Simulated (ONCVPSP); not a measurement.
# Pseudopotential generation for cerium (Ce): ONCV, LDA (Perdew-Wang 92), scalar-relativistic.

* Element: Ce
* Generator: ONCVPSP 4.0.1
* Type: optimised norm-conserving Vanderbilt (ONCV)
* Functional: LDA (Perdew-Wang 92)
* Relativity: scalar-relativistic
* Frozen core: [Kr] 4d10
* Valence charge: 12
* Reference configuration: 4f1 5s2 5p6 5d1 6s2
* Partial waves: 5s+6s: rc 2.40 bohr, ncon 4, nbas 9, qcut 4.7 1/bohr, 2 projectors; 5p: rc 1.80 bohr, ncon 5, nbas 10, qcut 4.8 1/bohr, 2 projectors, debl 1.9 Ha; 5d: rc 2.75 bohr, ncon 4, nbas 8, qcut 3.9 1/bohr, 1 projector; 4f: rc 1.20 bohr, ncon 4, nbas 8, qcut 17.2 1/bohr, 2 projectors, debl 0.3 Ha
* Local potential: polynomial inside 0.90 bohr (lpopt 5, dvloc0 1 Ha)
* Core correction: polynomial model core, fcfact 0.55

All-electron outer shells of the reference configuration (LDA (PZ), scalar-relativistic, ld1.x):

| shell | level (eV) | outermost node (bohr) | outermost maximum (bohr) |
| --- | --- | --- | --- |
| 4d | -110.44 | 0.31 | 0.66 |
| 5s | -40.72 | 0.75 | 1.37 |
| 5p | -23.30 | 0.81 | 1.53 |
| 4f | -5.61 | – | 0.71 |
| 6s | -3.89 | 1.81 | 3.68 |
| 5d | -3.18 | 0.92 | 2.18 |

**Question.** Does the generator finish with these settings?

**Answer.** Yes, a potential is produced and its reference levels are reproduced.

**Question.** Estimate the cutoffs (Ha) at which the residual kinetic energy of the hardest occupied pseudo-wave falls to 1 and 0.1 mHa per electron.

**Answer.** 103 Ha and 115 Ha.

**Question.** Does the potential have ghost states?

**Answer.** Ghosts flagged at negative energy: s at -289.1 eV, p at -33.5 eV; GHOST(+) flagged for d at 10.4 eV. A true bound ghost makes a file unfit for plane-wave use.

**Question.** Which valence shell sets the plane-wave cutoff?

**Answer.** 4f: 103 Ha for 1 mHa per electron, against 22 Ha for 5p.

Its largest configuration-test error is -4.7 meV (4f1 5s2 5p6 5d1 6s0). 1 of 4 tests not solved or not reliable.

Timing: the ONCVPSP run behind this needed 4.3 s (wall time) on one thread (processor not recorded).
